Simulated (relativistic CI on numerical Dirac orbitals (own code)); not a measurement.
# One change at a time: Hs6+

Base calculation: Dirac-Coulomb-Breit CI, separate exchange-only KLI orbitals for each configuration, model QED (radiative potential, 1s self-energy scaled to tabulated hydrogen-like ionisation energies), unscaled Slater integrals.

Configuration list (outside the closed core [Xe] 4f14 5d10 6s2): 5f14.6p6.6d2, 5f14.6p6.6d.7s, 5f14.6p6.7s2, 5f14.6p6.6d.6f, 5f14.6p6.6d.7p, 5f14.6p6.7s.7p, 5f14.6p6.6f2, 5f14.6p5.6d3, 5f14.6p6.6d.6g, 5f14.6p6.6d.7d, 5f14.6p6.6d.8s, 5f14.6p6.6f.7s, 5f14.6p6.6d.8p, 5f14.6p6.7p2, 5f14.6p6.5g2, 5f13.6p6.6d3, 5f14.6p6.6d.7f, 5f14.6p6.6d.5g, 5f14.6p6.6d.9s, 5f14.6p6.6d.9p, 5f14.6p5.6d2.6f, 5f14.6p6.6g2, 5f13.6p6.6d2.7s, 5f14.6p6.5g.7s, 5f14.6p6.6f.7p, 5f13.6p6.6d2.5g, 5f14.6p5.6d2.7s, 5f14.6p5.6d2.6g, 5f14.6p6.5g.6f, 5f13.6p6.6d2.7p, 5f14.6p6.6g.7s. Double excitations out of closed p, d and f shells are left out; levels of such configurations are missing from the list, as are those of other unlisted configurations, and high levels can miss mixing partners. These lack a partner that the ground configuration has and come out too high: 5f14.6p5.6d2.6f, 5f13.6p6.6d2.7s, 5f13.6p6.6d2.5g, 5f14.6p5.6d2.7s, 5f14.6p5.6d2.6g.

The lowest level and the first level of each name with at least 55 % of one term (blank where a level has no safe partner in the second run):

```csv
Level,Base (cm⁻¹),Shift (cm⁻¹)
5f14.6p6.6d2 3F_2,0.0,0.0
5f14.6p6.6d2 3P_0,17825.9,-4.6
5f14.6p6.6d2 3F_3,18538.7,-40.3
5f14.6p6.6d2 3F_4,28514.9,-47.5
5f14.6p6.6d2 3P_1,31126.8,-39.9
5f14.6p6.6d2 1G_4,45726.3,-77.0
5f14.6p6.6d2 3P_2,49107.6,-115.5
5f14.6p6.6d.7s 3D_1,67904.1,-740.2
5f14.6p6.6d.7s 3D_2,71759.5,-719.2
5f14.6p6.6d2 1S_0,72281.9,-121.5
5f14.6p6.6d.7s 3D_3,88948.2,-788.7
5f14.6p6.6d.7s 1D_2,99875.8,-736.0
5f14.6p6.6d.7p 3F°_2,143579.0,-236.0
5f14.6p6.7s2 1S_0,145544.6,-1455.0
5f14.6p6.6d.7p 3D°_1,150188.2,-239.6
5f14.6p6.7s.7p 3P°_0,205175.9,-816.4
5f14.6p6.6d.7p 3P°_0,213375.7,-407.5
5f14.6p6.7s.7p 3P°_1,218057.1,-807.4
5f14.6p6.6d.7p 3F°_4,227129.4,-266.5
5f14.6p6.6d.7p 3D°_3,228195.3,-263.9
5f14.6p6.6d.7p 1P°_1,235386.8,-327.9
5f14.6p6.7s.7p 3P°_2,270983.8,-974.3
```

At this charge configurations can still be misplaced by up to about 7 % of their energy. Terms inside the open d or f shell come out 10 to 20 % too wide with unscaled integrals. Levels and lines within the n = 5 or 6 shells can be off by up to 10 % or somewhat more, and those that change n by about 2 %, since core polarisation is missing.

Problem. One thing was changed in a second run, which moved the levels as shown. Which?
A. QED terms removed
B. P86 correlation estimate
C. non-relativistic limit
D. configuration mixing switched off
E. Breit term removed

Solution. A. QED terms removed. QED shifts follow the density of s (and p1/2) electrons at the nucleus, so configurations move by their count of such electrons; where none moves, the smaller shifts of p3/2 electrons and of j = l + 1/2 against j = l − 1/2 set the pattern.

LS names give the leading component of a level, which can be under half, so a name can repeat, a term be missing and a line seem to break the LS rules.

Time and hardware: of two timed runs behind this, the shorter took 6.4 s of wall time and the longer 8.1 s, on one thread of Arm Neoverse V1. The hosts were shared with other jobs, which can slow a run.
